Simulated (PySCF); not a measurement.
Ra(OH)2 at several levels of theory

Computed with PySCF 2.14.0 (density fitting, no spin-orbit coupling) at the geometry relaxed with PBE0:

```xyz
5
Ra(OH)2 (singlet)
Ra    0.3851   -1.1439    0.0778
O    -0.0345    0.2341    1.9290
H    -0.2769    0.9937    2.4617
O    -0.0345   -0.0292   -1.9430
H    -0.2769    0.6513   -2.5735
```

| level | basis | state | HOMO (eV) | gap (eV) | charge on Ra1 (e) | dipole about the centre of mass (D) | largest force component (eV/Å) |
| --- | --- | --- | --- | --- | --- | --- | --- |
| PBE0 | Ra CRENBL with ECP78, O def2-SVP, H def2-SVP | singlet | -6.05 | 4.79 | 1.06 | 4.66 | 0.01 |
| PBE | the same | singlet | -4.60 | 2.80 | 0.91 | 4.18 | 0.48 |
| BLYP | the same | singlet | -4.49 | 2.69 | 0.89 | 4.18 | 0.57 |
| r2SCAN | the same | singlet | -4.80 | 3.55 | 1.04 | 4.56 | 0.18 |
| M06-L | the same | singlet | -4.52 | 3.55 | 1.12 | 4.68 | 0.12 |
| PBE0 | Ra CRENBL with ECP78, O def2-TZVP, H def2-TZVP | singlet | -6.39 | 5.10 | 1.39 | 5.25 | 0.34 |

Charges are Mulliken's, which hang on the basis. The relaxation used the grid (50, 194), these runs (75, 302) or, all-electron (x2c bases, spin-free X2C Hamiltonian), (99, 590).

**Question.** What does PBE0 with Ra cc-pVDZ-X2C, O x2c-SVPall, H x2c-SVPall give here?

**Answer.** state singlet, HOMO (eV) -6.13, gap (eV) 4.79, charge on Ra1 (e) 0.99, dipole about the centre of mass (D) 4.74, largest force component (eV/Å) 0.20. Time: 17 s on 2 threads of Intel(R) Xeon(R) Platinum 8488C (Sapphire Rapids) (shared host), from free ions and atoms.

In the first row's basis the gap widens with exact exchange: 2.7 to 3.6 eV for BLYP, PBE, r2SCAN, M06-L (none); 4.8 eV for PBE0 (a fixed share).
